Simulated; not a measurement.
Reactions of FH5OSi2 (`F[SiH2]O[SiH3]`).

Computed with an electronic-structure code on PBE0-D4/def2-TZVP structures; ΔE is electronic, products minus reactants. CCSD(T)/CBS is the MP2 limit (def2-TZVPP, def2-QZVPP) plus CCSD(T) − MP2 in def2-TZVPP, frozen cores. This one scheme is used for every species. DFT in def2-TZVPP. B3LYP here is the variant with VWN-RPA as its local correlation; programs differ in this. def2 core potentials past Kr. For Ga, Te outer-core shells are correlated without core-valence functions, which leaves a few kJ/mol of doubt a bond. Scalar relativity is left out up to krypton. One conformer a species, not always the lowest.

```tsv
reaction	r2SCAN-D4 (kcal/mol)	B2PLYP (kcal/mol)	HF/CBS(def2) (kcal/mol)	B3LYP-D4 (kcal/mol)
`F[SiH2]O[SiH3]` + `OC[TeH]` → `[SiH3]OC[TeH]` + `O[SiH2]F`	4.3	4.8	7.5	4.3
`F[SiH2]O[SiH3]` + `FC1=CC(F)C1` → `F[SiH2]O[SiH2]F` + `FC1=CCC1`	-51.7	-52.9	-53.4	-51.4
`F[SiH2]O[SiH3]` + `C=[CH][GaH][F]` → `C=C[SiH](F)O[SiH3]` + `[F][GaH2]`	-2.9	-1.3	-1.8	-2.7
`F[SiH2]O[SiH3]` + `BCC#C` → `C#CC[SiH3]` + `BO[SiH2]F`	-6.7	-6.2	-2.3	-6.5
`F[SiH2]O[SiH3]` + H₂ → `[SiH3]O[SiH3]` + H–F	33.9	32.9	32.9	32.7
`F[SiH2]O[SiH3]` + `C=C[SiH](N)Cl` → `N[SiH]([SiH3])Cl` + `C=CO[SiH2]F`	40.5	43.6	48.8	41.6
`F[SiH2]O[SiH3]` + `[SiH3]O[Si]S` → `[SiH3]O[SiH2]O[SiH3]` + `F[Si]S`	0.9	1.2	1.2	0.5
```

(1) Give the CCSD(T)/CBS values in the same order. (An estimate is asked.)

Largest T1 diagnostic: 0.015, for `F[Si]S`.

## Answers

(1) The calculation gave: 4.2, -53.9, -1.1, -5.9, 32.2, 44.6, 1.0 kcal/mol.

Wall-clock times of runs on species here (2 to 13 atoms): CCSD(T)/def2-QZVPP single point (5 runs), 0.15 to 8 s each on 2 threads, plus one NVIDIA H100 GPU for 3 of the runs; PBE0-D4/def2-TZVP vibrational analysis (20 runs), 0.15 s to 5 min each on 2 to 4 threads, plus one NVIDIA H100 GPU for one of the runs. They ran on various AMD EPYC, Arm Neoverse and Intel Xeon processors (where recorded). Some hosts and some GPUs were shared with other jobs. The program was a development build.
